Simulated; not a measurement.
Program: an electronic-structure code.

input.yaml

```yaml
crystal:
  lattice:
    - [6.04, 0.0, 0.0]
    - [0.0, 6.04, 0.0]
    - [0.0, 0.0, 17.53]
  atoms:
    - { symbol: V, position: [0.25, 0.25, 0.0570451] }
    - { symbol: V, position: [0.75, 0.25, 0.0570451] }
    - { symbol: V, position: [0.25, 0.75, 0.0570451] }
    - { symbol: V, position: [0.75, 0.75, 0.0570451] }
    - { symbol: V, position: [-0.00111906, -0.0001427, 0.1310262] }
    - { symbol: V, position: [0.49809036, -0.0020114, 0.13058276] }
    - { symbol: V, position: [0.00068464, 0.50056446, 0.13211288] }
    - { symbol: V, position: [0.4999819, 0.49881632, 0.13101332] }
    - { symbol: V, position: [0.25155208, 0.24692523, 0.21629365] }
    - { symbol: V, position: [0.75098237, 0.25084311, 0.21780011] }
    - { symbol: V, position: [0.24811522, 0.74793379, 0.21641053] }
    - { symbol: V, position: [0.74707016, 0.75135488, 0.21627873] }
    - { symbol: V, position: [0.01081402, 0.02876425, 0.29830435] }
    - { symbol: V, position: [0.48454477, -0.01575506, 0.28914939] }
    - { symbol: V, position: [-0.02523005, 0.47400349, 0.30593604] }
    - { symbol: V, position: [0.52878294, 0.51088787, 0.29827974] }
    - { symbol: H, position: [-0.25512895, 0.51821721, 0.36987179] }
    - { symbol: H, position: [0.01785095, 0.244407, 0.37005963] }
basis:
  ecutwfc: 420.0
kpoints:
  mp_grid: { grid: [3, 3, 1] }
hamiltonian:
  xc: pbe
scf:
  occupations: { method: gaussian, width: 0.05 }
  lower_state_search: "off"
  max_iter: 56
neb:
  images: 5
  f_tol: 0.05
  initial_path: idpp
  max_iterations: 8
  optimiser: lbfgs
  constraints: [{ sites: [0, 1, 2, 3] }]
  final_atoms:
    - { symbol: V, position: [0.25, 0.25, 0.0570451] }
    - { symbol: V, position: [0.75, 0.25, 0.0570451] }
    - { symbol: V, position: [0.25, 0.75, 0.0570451] }
    - { symbol: V, position: [0.75, 0.75, 0.0570451] }
    - { symbol: V, position: [-0.00111906, -0.0001427, 0.1310262] }
    - { symbol: V, position: [0.49809036, -0.0020114, 0.13058276] }
    - { symbol: V, position: [0.00068464, 0.50056446, 0.13211288] }
    - { symbol: V, position: [0.4999819, 0.49881632, 0.13101332] }
    - { symbol: V, position: [0.25155208, 0.24692523, 0.21629365] }
    - { symbol: V, position: [0.75098237, 0.25084311, 0.21780011] }
    - { symbol: V, position: [0.24811522, 0.74793379, 0.21641053] }
    - { symbol: V, position: [0.74707016, 0.75135488, 0.21627873] }
    - { symbol: V, position: [0.01081402, 0.02876425, 0.29830435] }
    - { symbol: V, position: [0.48454477, -0.01575506, 0.28914939] }
    - { symbol: V, position: [-0.02523005, 0.47400349, 0.30593604] }
    - { symbol: V, position: [0.52878294, 0.51088787, 0.29827974] }
    - { symbol: H, position: [-0.25512895, 0.51821721, 0.36987179] }
    - { symbol: H, position: [0.01785095, 0.244407, 0.37005963] }
  order_check: true
```

Command:

```bash
$ dft run input.yaml --threads 4 --pin off --max-ram 10240MiB --backend cpu --events-out ev --progress --plain --runs-dir out
```

Problem. What happens when this is run?

Solution. The input was rejected before any iteration.

```
Error: invalid value for `neb.final_atoms`: is identical to crystal.atoms — the two endpoints must differ for a path to exist
```

The PBE path search behind this (18 atoms in its input) lasted 0.02 s of wall time on 4 threads of Intel Xeon 6975P-C (Granite Rapids). The host was shared, and the program was a development build.
